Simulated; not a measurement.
Results of a calculation; reference values are marked as such.
Effect of the nuclear size on the lawrencium ion Lr3+, [Rn] 5f14. Code: a radial shooting solver on a logarithmic mesh with Libxc functionals. Model: Dirac Kohn-Sham, PBE, spin-unpolarised, spherical densities, finite nucleus; Fermi nuclear charge, rms radius 5.95 fm. The rms radius is varied about that value; shifts are against it.

rms radius (fm)  total energy shift (eV)  density at nucleus (e/bohr^3)  1s1/2 shift (meV)  2s1/2 shift (meV)  5p1/2 shift (meV)  6s1/2 shift (meV)  6p1/2 shift (meV)  5f7/2 shift (meV)  7s1/2 (empty) shift (meV)
5.2745                              -231                      1.721e+07             -85800             -16400              -36.1              -63.1              -5.76               4.60                      -9.74
5.7086                             -82.5                      1.623e+07             -30700              -5860              -12.9              -22.6              -2.06               1.64                      -3.48
5.9465                                 0                      1.574e+07              0.000              0.000              0.000              0.000              0.000              0.000                      0.000
6.1427                              68.7                      1.536e+07              25500               4880               10.8               18.8               1.72              -1.37                       2.90
6.999                                375                      1.393e+07             139000              26600               59.2                102               9.43              -7.48                       15.8

Slopes of the eigenvalues against <r^2> in GHz/fm^2, as finite differences over the two radii next to the reference (eigenvalue slopes, not the field-shift constants of lines): 1s1/2 2640000, 2s1/2 505000, 5p1/2 1120, 6s1/2 1940, 6p1/2 178, 5f7/2 -142, 7s1/2 (empty) 300.

Run times: 5 timed runs behind this took 0.28 s of wall time each, on one thread of Arm Neoverse N1. The hosts were shared with other jobs.
